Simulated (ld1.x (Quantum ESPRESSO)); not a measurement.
## P (Z = 15): TM pseudisation with LDA (PZ), non-relativistic reference atom.

Input for ld1.x (Quantum ESPRESSO) 7.5:

```
&input
   title='P', zed=15., rel=0, dft='PZ', iswitch=3,
   config='[Ne] 3s1 3p4',
   nld=2, rlderiv=0.95, eminld=-15.0, emaxld=5.0, deld=0.04
 /
 &inputp
   pseudotype=2, tm=.true., lloc=-1, rcloc=0.65,
   nlcc=.false.,
   file_pseudopw='P.UPF', file_wfcaegen='ae.wfc', file_wfcncgen='nc.wfc', file_beta='beta', file_chi='chi'
 /
2
2S  1  0   2.00   0.00  0.85  0.85  0.0
2P  2  1   6.00   0.00  0.60  0.60  0.0
 &test
   configts(1)='2s2 2p6 3s1 3p4'
 /
```

Command:

```bash
ld1.x < P.in > P.out
```

Output (shortened: banner, matrices, multipoles, cross overlaps and the repeated all-electron block are left out):

```
Program LD1 v.7.5
     --------------------------- All-electron run ----------------------------

     P

     atomic number is 15.00
     dft =PZ   lsd =0 sic =0 latt =0  beta=0.20 tr2=1.0E-14
     Exchange-correlation= PZ
                           (   1   1   0   0   0   0   0)
     mesh =1147 r(mesh) = 101.18493 a.u. xmin = -7.00 dx = 0.01250
     1 Ry =  13.60569312 eV

     n l     nl                  e(Ry)          e(Ha)          e(eV)
     1 0     1S 1( 2.00)      -152.2334       -76.1167     -2071.2409
     2 0     2S 1( 2.00)       -12.7652        -6.3826      -173.6795
     2 1     2P 1( 6.00)        -9.2586        -4.6293      -125.9695
     3 0     3S 1( 1.00)        -1.0761        -0.5380       -14.6409
     3 1     3P 1( 4.00)        -0.4528        -0.2264        -6.1611

     final scf error:  2.9E-16 reached in  26 iterations

     Etot =    -679.261607 Ry,    -339.630804 Ha,   -9241.824978 eV

     Ekin =     677.733187 Ry,     338.866593 Ha,    9221.029760 eV
     Encl =   -1618.335167 Ry,    -809.167584 Ha,  -22018.571653 eV
     Eh   =     304.803873 Ry,     152.401936 Ha,    4147.067952 eV
     Exc  =     -43.463499 Ry,     -21.731750 Ha,    -591.351036 eV

     normalization and overlap integrals

     s(1S/1S) =  1.000000  <r> =   0.1043  <r2> =    0.0146  r(max) =   0.0684
     s(2S/2S) =  1.000000  <r> =   0.5239  <r2> =    0.3273  r(max) =   0.4240
     s(2P/2P) =  1.000000  <r> =   0.4866  <r2> =    0.2974  r(max) =   0.3559
     s(3S/3S) =  1.000000  <r> =   1.8789  <r2> =    4.1136  r(max) =   1.5557
     s(3P/3P) =  1.000000  <r> =   2.3178  <r2> =    6.4565  r(max) =   1.8075

     ------------------------ End of All-electron run ------------------------

     --------------------- Generating NC pseudopotential ---------------------

      Generating local potential from pseudized AE potential:
      Matching radius rcloc =   0.6500

      Local pseudo, rcloc= 0.649 Estimated cut-off energy=    56.35 Ry

      Wfc   2S  rcut= 0.854  Using Troullier-Martins method

      Wfc   2P  rcut= 0.602  Using Troullier-Martins method

     ------------------- End of pseudopotential generation -------------------

     Computing logarithmic derivative in   0.94954
     Computing logarithmic derivative in   0.94954
     Computing the partial wave expansion
     R is outside the sphere for l=    0 j= 0.00
     R is outside the sphere for l=    1 j= 0.00

     ---------------------- Testing the pseudopotential ----------------------

     P

     atomic number is 15.00   valence charge is 13.00
     dft =PZ   lsd =0 sic =0 latt =0  beta=0.20 tr2=1.0E-14
     mesh =1147 r(mesh) = 101.18493 xmin = -7.00 dx = 0.01250

     n l     nl             e AE (Ry)        e PS (Ry)    De AE-PS (Ry)
     1 0     2S   1( 2.00)      -12.76521      -12.76521        0.00000
     2 1     2P   1( 6.00)       -9.25859       -9.25859       -0.00000
     2 0     3S   1( 1.00)       -1.07608       -1.09279        0.01671  !
     3 1     3P   1( 4.00)       -0.45283       -0.44775       -0.00508  !

     eps = 6.7E-15  iter = 13

     Etot =    -679.261607 Ry,    -339.630804 Ha,   -9241.824978 eV
     Etotps =  -248.806402 Ry,    -124.403201 Ha,   -3385.183552 eV

     Ekin =     189.268980 Ry,      94.634490 Ha,    2575.135653 eV
     Encl =    -524.352702 Ry,    -262.176351 Ha,   -7134.181949 eV
     Ehrt =     172.770345 Ry,      86.385172 Ha,    2350.660291 eV
     Ecxc =     -24.955801 Ry,     -12.477900 Ha,    -339.540964 eV
     Epseu=     -61.537224 Ry,     -30.768612 Ha,    -837.256583 eV

     ---------------------- End of pseudopotential test ----------------------
```

Generation and configuration tests took about 0.85 s on one core of a shared server CPU.

Transferability test of the new file with ld1.x, input:

```
&input
   title='P', zed=15., rel=0, dft='PZ', iswitch=2,
   config='[Ne] 3s1 3p4'
 /
 &test
   file_pseudo='P.UPF', nconf=10,
   configts(1)='2s2 2p6 3s1 3p4',
   configts(2)='2s2 2p6 3s2 3p3',
   configts(3)='2s2 2p6 3s2 3p2',
   configts(4)='2s2 2p6 3s2 3p1',
   configts(5)='2s2 2p6 3s1 3p0',
   configts(6)='2s1 2p6 3s2 3p3',
   configts(7)='2s2 2p6 3s2 3p0',
   configts(8)='2s2 2p6 3s2 3p3.3',
   configts(9)='2s2 2p6 3s1 3p4', lsdts(9)=1,
   configts(10)='2s2 2p6 3s2 3p3', lsdts(10)=1
 /
```

```bash
ld1.x < P.test.in > P.test.out
```

Pseudopotential blocks of its output, shortened (energy terms left out):

```
     ---------------------- Testing the pseudopotential ----------------------

     n l     nl             e AE (Ry)        e PS (Ry)    De AE-PS (Ry)
     1 0     2S   1( 2.00)      -12.76521      -12.76521        0.00000
     2 1     2P   1( 6.00)       -9.25859       -9.25859       -0.00000
     2 0     3S   1( 1.00)       -1.07608       -1.09279        0.01671  !
     3 1     3P   1( 4.00)       -0.45283       -0.44775       -0.00508  !

     eps = 9.7E-15  iter = 12

     Etot =    -679.261607 Ry,    -339.630804 Ha,   -9241.824978 eV
     Etotps =  -248.806402 Ry,    -124.403201 Ha,   -3385.183548 eV

     ---------------------- End of pseudopotential test ----------------------

          ---------------------- Testing the pseudopotential ----------------------

     n l     nl             e AE (Ry)        e PS (Ry)    De AE-PS (Ry)
     1 0     2S   1( 2.00)      -12.65800      -12.64272       -0.01528  !
     2 1     2P   1( 6.00)       -9.15262       -9.13518       -0.01743  !
     2 0     3S   1( 2.00)       -1.02496       -1.03774        0.01277  !
     3 1     3P   1( 3.00)       -0.41257       -0.40554       -0.00703  !

     eps = 3.4E-15  iter = 14

     Etot =    -679.879536 Ry,    -339.939768 Ha,   -9250.232328 eV
     Etotps =  -249.445143 Ry,    -124.722571 Ha,   -3393.874061 eV
     dEtot_ae =      -0.617929 Ry
     dEtot_ps =      -0.638741 Ry,   Delta E=       0.020812 Ry

     ---------------------- End of pseudopotential test ----------------------

          ---------------------- Testing the pseudopotential ----------------------

     n l     nl             e AE (Ry)        e PS (Ry)    De AE-PS (Ry)
     1 0     2S   1( 2.00)      -13.43878      -13.41631       -0.02247  !
     2 1     2P   1( 6.00)       -9.93511       -9.90937       -0.02574  !
     2 0     3S   1( 2.00)       -1.70830       -1.71900        0.01071  !
     3 1     3P   1( 2.00)       -1.05237       -1.04056       -0.01181  !

     eps = 2.3E-15  iter = 17

     Etot =    -679.156830 Ry,    -339.578415 Ha,   -9240.399413 eV
     Etotps =  -248.731842 Ry,    -124.365921 Ha,   -3384.169111 eV
     dEtot_ae =       0.104777 Ry
     dEtot_ps =       0.074560 Ry,   Delta E=       0.030217 Ry

     ---------------------- End of pseudopotential test ----------------------

          ---------------------- Testing the pseudopotential ----------------------

     n l     nl             e AE (Ry)        e PS (Ry)    De AE-PS (Ry)
     1 0     2S   1( 2.00)      -14.38658      -14.35569       -0.03090  !
     2 1     2P   1( 6.00)      -10.88633      -10.85012       -0.03621  !
     2 0     3S   1( 2.00)       -2.49318       -2.50253        0.00935  !
     3 1     3P   1( 1.00)       -1.79382       -1.77662       -0.01720  !

     eps = 7.3E-15  iter = 15

     Etot =    -677.741116 Ry,    -338.870558 Ha,   -9221.137637 eV
     Etotps =  -247.330552 Ry,    -123.665276 Ha,   -3365.103596 eV
     dEtot_ae =       1.520492 Ry
     dEtot_ps =       1.475849 Ry,   Delta E=       0.044642 Ry

     ---------------------- End of pseudopotential test ----------------------

          ---------------------- Testing the pseudopotential ----------------------

     n l     nl             e AE (Ry)        e PS (Ry)    De AE-PS (Ry)
     1 0     2S   1( 2.00)      -16.77691      -16.74980       -0.02711  !
     2 1     2P   1( 6.00)      -13.28705      -13.25095       -0.03610  !
     2 0     3S   1( 1.00)       -4.30224       -4.31786        0.01563  !
     3 1     3P   1( 0.00)       -3.52188       -3.49685       -0.02503  !

     eps = 1.0E-15  iter =  9

     Etot =    -671.716513 Ry,    -335.858257 Ha,   -9139.168748 eV
     Etotps =  -241.314803 Ry,    -120.657401 Ha,   -3283.255153 eV
     dEtot_ae =       7.545094 Ry
     dEtot_ps =       7.491599 Ry,   Delta E=       0.053495 Ry

     ---------------------- End of pseudopotential test ----------------------

          ---------------------- Testing the pseudopotential ----------------------

     n l     nl             e AE (Ry)        e PS (Ry)    De AE-PS (Ry)
     1 0     2S   1( 1.00)      -14.84048      -14.85757        0.01709  !
     2 1     2P   1( 6.00)      -11.40888      -11.41348        0.00460
     2 0     3S   1( 2.00)       -1.93413       -1.95906        0.02493  !
     3 1     3P   1( 3.00)       -1.22344       -1.20877       -0.01467  !

     eps = 1.1E-15  iter = 19

     Etot =    -666.151270 Ry,    -333.075635 Ha,   -9063.449751 eV
     Etotps =  -235.717291 Ry,    -117.858645 Ha,   -3207.097124 eV
     dEtot_ae =      13.110337 Ry
     dEtot_ps =      13.089111 Ry,   Delta E=       0.021227 Ry

     ---------------------- End of pseudopotential test ----------------------

          ---------------------- Testing the pseudopotential ----------------------

     n l     nl             e AE (Ry)        e PS (Ry)    De AE-PS (Ry)
     1 0     2S   1( 2.00)      -15.47948      -15.43818       -0.04130  !
     2 1     2P   1( 6.00)      -11.98463      -11.93490       -0.04973  !
     2 0     3S   1( 2.00)       -3.35424       -3.36230        0.00806  !
     3 1     3P   1( 0.00)       -2.61336       -2.58930       -0.02406  !

     eps = 6.7E-15  iter = 10

     Etot =    -675.543139 Ry,    -337.771570 Ha,   -9191.232644 eV
     Etotps =  -245.153039 Ry,    -122.576519 Ha,   -3335.477017 eV
     dEtot_ae =       3.718468 Ry
     dEtot_ps =       3.653363 Ry,   Delta E=       0.065105 Ry

     ---------------------- End of pseudopotential test ----------------------

          ---------------------- Testing the pseudopotential ----------------------

     n l     nl             e AE (Ry)        e PS (Ry)    De AE-PS (Ry)
     1 0     2S   1( 2.00)      -12.46253      -12.44931       -0.01322  !
     2 1     2P   1( 6.00)       -8.95692       -8.94172       -0.01521  !
     2 0     3S   1( 2.00)       -0.84611       -0.85981        0.01370  !
     3 1     3P   1( 3.30)       -0.24608       -0.24051       -0.00557  !

     eps = 9.4E-15  iter = 15

     Etot =    -679.977988 Ry,    -339.988994 Ha,   -9251.571829 eV
     Etotps =  -249.541701 Ry,    -124.770851 Ha,   -3395.187811 eV
     dEtot_ae =      -0.716380 Ry
     dEtot_ps =      -0.735300 Ry,   Delta E=       0.018919 Ry

     ---------------------- End of pseudopotential test ----------------------

          ---------------------- Testing the pseudopotential ----------------------

     n l     nl             e AE (Ry)        e PS (Ry)    De AE-PS (Ry)
     1 0     2S   1( 1.00)      -12.76096      -12.76311        0.00215
     2 1     2P   1( 3.00)       -9.25667       -9.25852        0.00185
     2 0     3S   1( 1.00)       -1.14785       -1.16479        0.01694  !
     3 1     3P   1( 3.00)       -0.51396       -0.50879       -0.00517  !
     1 0     2S   2( 1.00)      -12.72216      -12.71941       -0.00275
     2 1     2P   2( 3.00)       -9.21215       -9.21005       -0.00210
     2 0     3S   2( 0.00)       -0.94546       -0.96141        0.01595  !
     3 1     3P   2( 1.00)       -0.34636       -0.34162       -0.00474

     eps = 7.6E-15  iter = 16

     Etot =    -679.391641 Ry,    -339.695821 Ha,   -9243.594178 eV
     Etotps =  -248.936482 Ry,    -124.468241 Ha,   -3386.953380 eV
     dEtot_ae =      -0.130034 Ry
     dEtot_ps =      -0.130080 Ry,   Delta E=       0.000046 Ry

     ---------------------- End of pseudopotential test ----------------------

          ---------------------- Testing the pseudopotential ----------------------

     n l     nl             e AE (Ry)        e PS (Ry)    De AE-PS (Ry)
     1 0     2S   1( 1.00)      -12.63973      -12.62605       -0.01368  !
     2 1     2P   1( 3.00)       -9.13742       -9.12042       -0.01701  !
     2 0     3S   1( 1.00)       -1.07755       -1.08959        0.01204  !
     3 1     3P   1( 3.00)       -0.46019       -0.45271       -0.00748  !
     1 0     2S   2( 1.00)      -12.61156      -12.59436       -0.01720  !
     2 1     2P   2( 3.00)       -9.10220       -9.08442       -0.01778  !
     2 0     3S   2( 1.00)       -0.90644       -0.91936        0.01293  !
     3 1     3P   2( 0.00)       -0.30755       -0.30057       -0.00697  !

     eps = 7.4E-15  iter = 18

     Etot =    -679.990518 Ry,    -339.995259 Ha,   -9251.742310 eV
     Etotps =  -249.555634 Ry,    -124.777817 Ha,   -3395.377370 eV
     dEtot_ae =      -0.728910 Ry
     dEtot_ps =      -0.749232 Ry,   Delta E=       0.020322 Ry

     ---------------------- End of pseudopotential test ----------------------
```
